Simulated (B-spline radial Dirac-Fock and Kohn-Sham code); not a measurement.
**Magnetic form factor of the 5f shell of Pu**

System: the free plutonium atom in the configuration [Rn] 5f4 6d2 7s2 (an excited configuration).

The computed values come from a radial atomic solver: relativistic Hartree-Fock (Dirac-Fock) wave functions, averaged over the configuration. ⟨j_K⟩ is the integral of the 5f radial density with the spherical Bessel function j_K(4πsr), s = sin θ/λ.

| s (Å⁻¹) | ⟨j0⟩ | ⟨j2⟩ | ⟨j4⟩ | ⟨j6⟩ |
| --- | --- | --- | --- | --- |
| 0 | 1.0000 | 0.0000 | 0.0000 | 0.0000 |
| 0.05 | 0.9660 | 0.0135 | 0.0001 | 0.0000 |
| 0.1 | 0.8720 | 0.0494 | 0.0013 | 0.0000 |
| 0.15 | 0.7379 | 0.0969 | 0.0055 | 0.0003 |
| 0.2 | 0.5875 | 0.1440 | 0.0141 | 0.0011 |
| 0.25 | 0.4405 | 0.1817 | 0.0269 | 0.0031 |
| 0.3 | 0.3101 | 0.2057 | 0.0426 | 0.0066 |
| 0.35 | 0.2028 | 0.2152 | 0.0592 | 0.0116 |
| 0.4 | 0.1199 | 0.2121 | 0.0749 | 0.0180 |
| 0.45 | 0.0598 | 0.1993 | 0.0883 | 0.0253 |
| 0.5 | 0.0191 | 0.1798 | 0.0985 | 0.0331 |
| 0.6 | -0.0193 | 0.1323 | 0.1082 | 0.0479 |
| 0.7 | -0.0234 | 0.0859 | 0.1053 | 0.0592 |
| 0.8 | -0.0128 | 0.0485 | 0.0936 | 0.0657 |
| 0.9 | 0.0010 | 0.0224 | 0.0773 | 0.0672 |
| 1 | 0.0127 | 0.0064 | 0.0600 | 0.0647 |
| 1.1 | 0.0203 | -0.0017 | 0.0438 | 0.0592 |
| 1.2 | 0.0239 | -0.0045 | 0.0300 | 0.0519 |
| 1.4 | 0.0227 | -0.0016 | 0.0108 | 0.0357 |
| 1.6 | 0.0162 | 0.0044 | 0.0014 | 0.0214 |

Radial moments of the shell: ⟨r²⟩ = 1.885, ⟨r⁴⟩ = 7.199, ⟨r⁶⟩ = 53.86 in powers of bohr.
